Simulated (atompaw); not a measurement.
**copper (Cu): PAW (atompaw) pseudisation with LDA (PW92), scalar-relativistic reference atom.**

```
Element                 : Cu (Z = 29)
Generator               : atompaw 4.2.0.5
Type                    : PAW
Functional              : LDA (PW92)
Relativity              : scalar-relativistic
Frozen core             : [Ar]
Valence charge          : 11
Reference configuration : 3d10 4s1 4p0
Partial waves           : 4s (bound): rc 3.00 bohr; 4s channel at 2.2 Ry: rc 3.00 bohr; 4p (bound, empty): rc 3.00 bohr; 4p channel at 2.45 Ry: rc 3.00 bohr; 3d (bound): rc 1.15 bohr; 3d channel at 0.05 Ry: rc 1.15 bohr
Local potential         : ultrasoft scheme with l = 3 at -0.5 Ry, radius 2.05 bohr
Core correction         : smooth core density matched at 1.95 bohr
Augmentation charge     : sinc compensation charge, radius 2.80 bohr; PAW radius 3.00 bohr; waves and projectors: custom polynom gramschmidtortho
```

All-electron outer shells of the reference configuration (LDA (PW92), scalar-relativistic, ld1.x):

```tsv
shell	level (eV)	outermost node (bohr)	outermost maximum (bohr)
3s	-114.15	0.29	0.61
3p	-72.03	0.26	0.62
3d	-5.32	–	0.60
4s	-4.86	0.89	2.24
4p	-0.78	0.98	3.52
```

(1) Is a potential produced?

Answers

(1) No. atompaw 4.2.0.5 stopped with "atompaw: The overlap operator has at least one negative eigenvalue!": the overlap operator built from these waves and projectors is not positive definite.

The atompaw run behind this lasted 4.5 s of wall time on one thread (processor not recorded).
